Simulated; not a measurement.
`Cl[SiH2]I` + `C=CNC` → `C=CN(C)[SiH2]Cl` + HI  (ligand exchange at the Si–I bond)

Computed with an electronic-structure code on PBE0-D4/def2-TZVP structures; ΔE is electronic, products minus reactants. CBS: MP2 limit from def2 TZ/QZ plus the TZ coupled-cluster correction, frozen cores. Functionals use def2-TZVPP. Elements past krypton have def2 core potentials. For I outer-core shells are correlated without core-valence functions, which leaves a few kJ/mol of doubt a bond. One conformer a species, not always the lowest.

```tsv
species	CAM-B3LYP-D4 energy (Eh)
`Cl[SiH2]I`	-1048.73825
`C=CNC`	-173.23155
`C=CN(C)[SiH2]Cl`	-923.65740
HI	-298.31094
```

**Question.** Work out ΔE.

**Answer.** ΔE = (-923.65740) + (-298.31094) − (-1048.73825) − (-173.23155) = 0.00146 Eh = +0.9 kcal/mol. CCSD(T)/CBS gives +2.3 kcal/mol.

Largest T1 diagnostic among the species: 0.011.

From BLYP to BHLYP (50 % exact exchange), in def2-TZVPP and without D4, ΔE moves by −1.3 kcal/mol. In def2-TZVPP, CCSD(T) changes the Hartree–Fock value by −4.2 kcal/mol (the triples alone add −0.4 kcal/mol) and MP2 changes it by −3.2 kcal/mol. At CCSD(T), def2-SVP lies −2.3 kcal/mol from the extrapolated value and def2-TZVPP −2.2 kcal/mol.

Wall times of runs on species here (2 to 14 atoms): PBE0-D4/def2-TZVPP single point (4 runs), 0.35 to 9 s each on 2 threads; PBE0-D4/def2-TZVP vibrational analysis (4 runs), 3.6 s to 2.2 min each on 2 threads, plus one NVIDIA H100 GPU for one of the runs. The processor wasn't recorded. Some GPUs were shared with other jobs. The program was a development build.
